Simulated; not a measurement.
Cd3+, 45 electrons, occupied as [Kr] 4d9 (the NIST ground configuration). Calculated with a radial shooting solver on a logarithmic mesh with Libxc functionals: Dirac Kohn-Sham, PBEsol, spin-unpolarised, spherical densities, point nucleus; open shells fill j = l - 1/2 first.

Normalised radial functions P(r) = r R(r) (large component), r in bohr:

r           4s1/2    4d5/2
0.002851   0.1200   0.0000
0.003292   0.1342   0.0000
0.003772   0.1487   0.0001
0.004356   0.1649   0.0001
0.005031   0.1820   0.0001
0.00581    0.1996   0.0002
0.00671    0.2173   0.0003
0.007749   0.2345   0.0005
0.008878   0.2496   0.0007
0.01025    0.2634   0.0011
0.01184    0.2736   0.0016
0.01368    0.2787   0.0024
0.01579    0.2768   0.0035
0.01824    0.2659   0.0052
0.0209     0.2454   0.0075
0.02413    0.2109   0.0109
0.02787    0.1616   0.0158
0.03219    0.0965   0.0228
0.03717    0.0161   0.0325
0.04259   -0.0718   0.0449
0.04919   -0.1730   0.0626
0.0568    -0.2748   0.0861
0.0656    -0.3660   0.1165
0.07576   -0.4327   0.1547
0.0875    -0.4594   0.2013
0.1002    -0.4349   0.2526
0.1158    -0.3464   0.3128
0.1337    -0.1920   0.3754
0.1544     0.0171   0.4343
0.1783     0.2550   0.4810
0.2059     0.4810   0.5051
0.2359     0.6390   0.4969
0.2725     0.7014   0.4454
0.3147     0.6220   0.3431
0.3634     0.3931   0.1889
0.4197     0.0410  -0.0103
0.4809    -0.3514  -0.2259
0.5554    -0.7546  -0.4612
0.6414    -1.0676  -0.6777
0.7407    -1.2329  -0.8482
0.8554    -1.2320  -0.9526
0.9879    -1.0897  -0.9820
1.132     -0.8754  -0.9449
1.307     -0.6242  -0.8504
1.51      -0.3980  -0.7180
1.743     -0.2254  -0.5681
2.013     -0.1121  -0.4193
2.325     -0.0483  -0.2867
2.664     -0.0188  -0.1852
3.077     -0.0058  -0.1062
3.553     -0.0014  -0.0543
4.104     -0.0003  -0.0242
4.739     0.0000  -0.0093
5.473     0.0000  -0.0030
6.27      0.0000  -0.0008
7.242     0.0000  -0.0002
8.363     0.0000  0.0000

4s1/2: eigenvalue -141.20 eV, 3 radial nodes at r = 0.0382, 0.153, 0.426 bohr, <r> = 0.876 bohr, 90 % of the charge inside 1.27 bohr. 4d5/2: eigenvalue -45.463 eV, 1 radial node at r = 0.417 bohr, <r> = 1.20 bohr, 90 % of the charge inside 1.87 bohr.

Run time: the calculation behind this took 0.17 s (wall time) on one thread (processor not recorded).
